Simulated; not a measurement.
Reaction (formal exchange of groups at a Te–C bond): `BNC[TeH]` + `BO` → `OB[TeH]` + `BNC`

Gas-phase electronic energies from the program, PBE0-D4/def2-TZVP geometries. CBS: MP2 limit from def2 TZ/QZ plus the TZ coupled-cluster correction, frozen cores. This one scheme is used for every species. DFT in def2-TZVPP. B3LYP here is the variant with VWN-RPA as its local correlation; programs differ in this. Elements past krypton have def2 core potentials. For Te outer-core shells are correlated without core-valence functions, which leaves a few kJ/mol of doubt a bond. One conformer a species, not always the lowest.

```json
{"level": "PBE-D4", "ΔE (kcal/mol)": "-20.8", "difference from CCSD(T)/CBS": "-1.1"}
{"level": "r2SCAN-D4", "ΔE (kcal/mol)": "-21.7", "difference from CCSD(T)/CBS": "-2.0"}
{"level": "PBE0-D4", "ΔE (kcal/mol)": "-21.3", "difference from CCSD(T)/CBS": "-1.6"}
{"level": "B3LYP-D4", "ΔE (kcal/mol)": "-19.2", "difference from CCSD(T)/CBS": "0.5"}
{"level": "ωB97X-V", "ΔE (kcal/mol)": "-20.3", "difference from CCSD(T)/CBS": "-0.6"}
{"level": "ωB97M-V", "ΔE (kcal/mol)": "-20.2", "difference from CCSD(T)/CBS": "-0.5"}
{"level": "B2PLYP", "ΔE (kcal/mol)": "-20.1", "difference from CCSD(T)/CBS": "-0.4"}
{"level": "PBE", "ΔE (kcal/mol)": "-21.5", "difference from CCSD(T)/CBS": "-1.8"}
{"level": "r2SCAN", "ΔE (kcal/mol)": "-21.9", "difference from CCSD(T)/CBS": "-2.2"}
{"level": "PBE0", "ΔE (kcal/mol)": "-22.0", "difference from CCSD(T)/CBS": "-2.3"}
{"level": "B3LYP", "ΔE (kcal/mol)": "-20.3", "difference from CCSD(T)/CBS": "-0.6"}
{"level": "HF/def2-TZVPP", "ΔE (kcal/mol)": "-20.9", "difference from CCSD(T)/CBS": "-1.2"}
{"level": "MP2/def2-TZVPP", "ΔE (kcal/mol)": "-20.0", "difference from CCSD(T)/CBS": "-0.3"}
{"level": "SCS-MP2/def2-TZVPP", "ΔE (kcal/mol)": "-19.3", "difference from CCSD(T)/CBS": "0.4"}
{"level": "CCSD/def2-TZVPP", "ΔE (kcal/mol)": "-20.2", "difference from CCSD(T)/CBS": "-0.5"}
{"level": "CCSD(T)/def2-TZVPP", "ΔE (kcal/mol)": "-20.0", "difference from CCSD(T)/CBS": "-0.3"}
{"level": "HF/def2-QZVPP", "ΔE (kcal/mol)": "-20.7", "difference from CCSD(T)/CBS": "-1.0"}
{"level": "MP2/def2-QZVPP", "ΔE (kcal/mol)": "-19.8", "difference from CCSD(T)/CBS": "-0.1"}
{"level": "SCS-MP2/def2-QZVPP", "ΔE (kcal/mol)": "-19.1", "difference from CCSD(T)/CBS": "0.6"}
{"level": "HF/CBS(def2)", "ΔE (kcal/mol)": "-20.7", "difference from CCSD(T)/CBS": "-1.0"}
{"level": "MP2/CBS(def2)", "ΔE (kcal/mol)": "-19.7", "difference from CCSD(T)/CBS": "0.0"}
{"level": "CCSD/CBS(def2)", "ΔE (kcal/mol)": "-19.9", "difference from CCSD(T)/CBS": "-0.2"}
{"level": "CCSD(T)/CBS", "ΔE (kcal/mol)": "-19.7", "difference from CCSD(T)/CBS": "0"}
```

Largest T1 diagnostic among the species: 0.014.

The D4 term adds +1.1 kcal/mol with B3LYP and +0.6 kcal/mol with PBE0; it sums over pairs of atoms, weighted by their polarisabilities, and B3LYP, whose exchange is more repulsive, gets the larger term. In def2-TZVPP, CCSD(T) changes the Hartree–Fock value by +0.9 kcal/mol (the triples alone add +0.2 kcal/mol) and MP2 changes it by +0.9 kcal/mol.

CCSD(T)/CBS has its own doubt, a few kJ/mol and more with outer-core shells, so smaller differences from it don't rank the levels.

Wall-clock times of runs on species here (5 to 10 atoms): PBE-D4/def2-TZVPP single point (4 runs), 0.75 to 12 s each; B97M-V/def2-TZVPP single point (3 runs), 2.5 to 16 s each; r2SCAN-D4/def2-TZVPP single point (4 runs), 1.5 to 12 s each; MP2/def2-QZVPP single point (3 runs), 4.6 to 33 s each; PBE0-D4/def2-TZVP vibrational analysis (3 runs), 13 s to 1.7 min each; CCSD(T)/def2-TZVPP single point (4 runs), 2.5 s to 2.5 min each. They ran on 2 to 4 threads of various Arm Neoverse and Intel Xeon processors (where recorded). Some hosts were shared, and the program was a development build.
